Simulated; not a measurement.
WCp(NO)2(OMe) (C₆H₈N₂O₃W), relaxed as a triplet with UKS PBE-D4/def2-SVP, starting from the PBE-D4/def2-SVP geometry of the neutral singlet. Force threshold 0.03 eV/Å.

In the def2 sets W takes a core potential; there is no spin–orbit coupling. At PBE-D4/def2-SVP a singlet of charge 0 lies 0.81 eV below the triplet, each at its own geometry.

Start:

```xyz
20

W    -0.6970    0.0521    0.1831
C     1.5604   -0.7737    0.4395
C     0.8601   -0.8609    1.6990
C     0.5689    0.4672    2.1348
C     1.0858    1.3836    1.1476
C     1.6951    0.6094    0.1173
H     1.9378   -1.6180   -0.1505
H     0.6118   -1.7854    2.2344
H     0.0607    0.7442    3.0673
H     1.0218    2.4780    1.1835
H     2.1373    1.0117   -0.8025
N    -2.1943    0.8769    0.8896
O    -3.0337    1.3833    1.5622
N    -1.5824   -1.5575    0.0536
O    -2.0138   -2.6625    0.1475
O    -0.6925    0.7747   -1.6588
C    -0.3949    0.0262   -2.8059
H     0.6258   -0.4347   -2.7746
H    -0.4296    0.6877   -3.7013
H    -1.1274   -0.8020   -2.9659
```

Q: Estimate the energy that the relaxation releases and the steps that it takes.

A: 0.34 eV, in 28 steps; 93 s on 2 threads of AMD EPYC 7R13 on a shared host and a share (18 GiB) of an NVIDIA H100 80GB HBM3. No frequencies were taken in this run, so the end may be a saddle point.

Q: Does the start keep its bonding and symmetry?

A: By distances, no bond broke or formed. The bond that changes most is W1–N12, from 1.85 to 1.96 Å (atoms count from 1).

Q: Predict the relaxed structure.

A: 
| atom | x (Å) | y (Å) | z (Å) |
| --- | --- | --- | --- |
| W1 | -0.463 | 0.037 | 0.086 |
| C2 | 1.636 | -0.855 | 0.780 |
| C3 | 0.786 | -0.783 | 1.942 |
| C4 | 0.559 | 0.596 | 2.223 |
| C5 | 1.266 | 1.387 | 1.256 |
| C6 | 1.925 | 0.486 | 0.368 |
| H7 | 2.009 | -1.774 | 0.313 |
| H8 | 0.399 | -1.637 | 2.511 |
| H9 | -0.066 | 0.988 | 3.035 |
| H10 | 1.283 | 2.483 | 1.202 |
| H11 | 2.520 | 0.770 | -0.509 |
| N12 | -2.053 | 0.944 | 0.779 |
| O13 | -3.218 | 0.992 | 1.079 |
| N14 | -1.268 | -1.557 | -0.189 |
| O15 | -1.684 | -2.680 | -0.244 |
| O16 | -0.265 | 0.622 | -1.749 |
| C17 | -0.745 | 0.094 | -2.963 |
| H18 | 0.109 | -0.166 | -3.630 |
| H19 | -1.357 | 0.864 | -3.484 |
| H20 | -1.371 | -0.812 | -2.807 |
Bond lengths: 5 × C–C 1.43 to 1.44 Å; 5 × C–W 2.38 to 2.49 Å; 2 × N–W 1.81 to 1.96 Å; 2 × N–O 1.20 Å; 1 × C–O 1.41 Å; 1 × O–W 1.94 Å; 8 × C–H 1.10 to 1.11 Å.
